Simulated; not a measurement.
## Nudged elastic band run: Si16F

The input (input.yaml):

```yaml
crystal:
  lattice:
    - [0.0, 5.43, 5.43]
    - [5.43, 0.0, 5.43]
    - [5.43, 5.43, 0.0]
  atoms:
    - { symbol: Si, position: [0.00533688, -0.00299587, -0.00301041] }
    - { symbol: Si, position: [0.08893325, 0.14165357, 0.14181079] }
    - { symbol: Si, position: [0.00516713, -0.00287482, 0.51487434] }
    - { symbol: Si, position: [0.13484403, 0.12544468, 0.62694539] }
    - { symbol: Si, position: [0.0053746, 0.5147166, -0.00288335] }
    - { symbol: Si, position: [0.13487444, 0.62694533, 0.12545733] }
    - { symbol: Si, position: [0.00604953, 0.50274104, 0.50282809] }
    - { symbol: Si, position: [0.13473214, 0.62706147, 0.6270673] }
    - { symbol: Si, position: [0.4794247, 0.0115385, 0.01156044] }
    - { symbol: Si, position: [0.62486106, 0.12515746, 0.12507056] }
    - { symbol: Si, position: [0.50742242, 0.00239386, 0.5021048] }
    - { symbol: Si, position: [0.624639, 0.1252779, 0.63907881] }
    - { symbol: Si, position: [0.50746083, 0.50217948, 0.00232816] }
    - { symbol: Si, position: [0.6248394, 0.63900552, 0.12519283] }
    - { symbol: Si, position: [0.50729551, 0.50228887, 0.5022144] }
    - { symbol: Si, position: [0.62999728, 0.6281146, 0.62800936] }
    - { symbol: F, position: [0.7889854, 0.2416176, 0.24172873] }
magnetization:
  spin_polarized: true
basis:
  ecutwfc: 420.0
kpoints:
  mp_grid: { grid: [2, 2, 2] }
hamiltonian:
  xc: pbe
  dispersion: d3bj
  pseudopotentials: { kind: paw, paw: { folder: soft_1 } }
scf:
  occupations: { method: fermi_dirac, width: 0.05 }
  lower_state_search: "off"
neb:
  images: 5
  f_tol: 0.05
  initial_path: idpp
  max_iterations: 58
  final_atoms:
    - { symbol: Si, position: [0.0124215, -0.00196062, -0.01039206] }
    - { symbol: Si, position: [0.13638681, 0.12211242, 0.11881207] }
    - { symbol: Si, position: [0.01124272, -0.00319547, 0.49455923] }
    - { symbol: Si, position: [0.13714329, 0.12272516, 0.61712552] }
    - { symbol: Si, position: [0.01244537, 0.49935697, -0.01043997] }
    - { symbol: Si, position: [0.12447741, 0.62799162, 0.11893557] }
    - { symbol: Si, position: [0.00043997, 0.49975177, 0.49946214] }
    - { symbol: Si, position: [0.13716979, 0.62242633, 0.61708148] }
    - { symbol: Si, position: [0.51362806, -0.00183276, -0.01053554] }
    - { symbol: Si, position: [0.64232935, 0.11021894, 0.11875972] }
    - { symbol: Si, position: [0.51413464, -0.01372824, 0.49922748] }
    - { symbol: Si, position: [0.63683146, 0.12284958, 0.61692317] }
    - { symbol: Si, position: [0.49764174, 0.48337354, 0.03500961] }
    - { symbol: Si, position: [0.64235467, 0.62811183, 0.11873316] }
    - { symbol: Si, position: [0.5141716, 0.49982322, 0.49922651] }
    - { symbol: Si, position: [0.62788183, 0.61378512, 0.64406137] }
    - { symbol: F, position: [0.39748638, 0.38313891, 0.33570404] }
  order_check: true
```

Launched with:

```bash
$ dft run input.yaml --threads 2 --pin off --max-ram 5120MiB --backend cpu --events-out ev --progress --plain --runs-dir out
```

Output, in part (warnings, iteration lines):

```
NEB end point (image 0): max|allowed force component| = 9.786e-3 eV/Å (the criterion of neb.relax_end_points is 1.000e-2)
NEB end point (image 6): max|allowed force component| = 1.907e-2 eV/Å (the criterion of neb.relax_end_points is 1.000e-2)
NEB iter   1: max|band force component| = 1.092e0 eV/Å  barrier→ = 0.7462 eV  barrier← = 0.7462 eV  Δτ_max = 0.0691 Å  (86 SCF iters)
NEB iter   2: max|band force component| = 3.493e-1 eV/Å  barrier→ = 0.5458 eV  barrier← = 0.5457 eV  CI = image 3  Δτ_max = 0.1308 Å  (39 SCF iters)
NEB iter   3: max|band force component| = 1.526e-1 eV/Å  barrier→ = 0.5286 eV  barrier← = 0.5285 eV  CI = image 3  Δτ_max = 0.0341 Å  (39 SCF iters)
NEB iter   4: max|band force component| = 6.887e-2 eV/Å  barrier→ = 0.5226 eV  barrier← = 0.5226 eV  CI = image 3  Δτ_max = 0.0427 Å  (35 SCF iters)
NEB iter   5: max|band force component| = 8.894e-2 eV/Å  barrier→ = 0.5203 eV  barrier← = 0.5202 eV  CI = image 3  Δτ_max = 0.0214 Å  (35 SCF iters)
NEB iter   6: max|band force component| = 5.700e-2 eV/Å  barrier→ = 0.5201 eV  barrier← = 0.5200 eV  CI = image 3  Δτ_max = 0.0428 Å  (30 SCF iters)
NEB iter   7: max|band force component| = 4.928e-2 eV/Å  barrier→ = 0.5200 eV  barrier← = 0.5200 eV  CI = image 3  CI's point: of a kind that is not told: the force calls were inconclusive, a negative curvature could not be distinguished from the path's own, the only one lies far off the path, or fixed occupations may fill a level only in part  Δτ_max = 0.0000 Å  (306 SCF iters)
```

It converged. By the program's own check the climbing image is of a kind that is not told: the force calls were inconclusive, a negative curvature could not be distinguished from the path's own, the only one lies far off the path, or fixed occupations may fill a level only in part (lowest curvatures found: -1.76 and 0.66 eV/Å²). Limits of this set-up: coarse k mesh, a small cell, in which the defect meets its images.

Final band (atoms are numbered from 1 in the order of the input):

```
image  path coordinate (Å)  energy (eV)  Si2–F17 (Å)  Si13–F17 (Å)
    0                 0.00         0.00         1.88          2.83
    1                 0.54         0.04         2.51          2.71
    2                 1.07         0.30         2.95          2.47
    3                 1.61         0.52         3.44          2.31
    4                 2.04         0.37         3.87          2.25
    5                 2.48         0.09         4.33          2.21
    6                 2.92         0.00         4.64          1.89
```

The run took 4.3 min on 2 threads of Arm Neoverse V2, with other jobs on the host, peak memory 1.6 GiB.
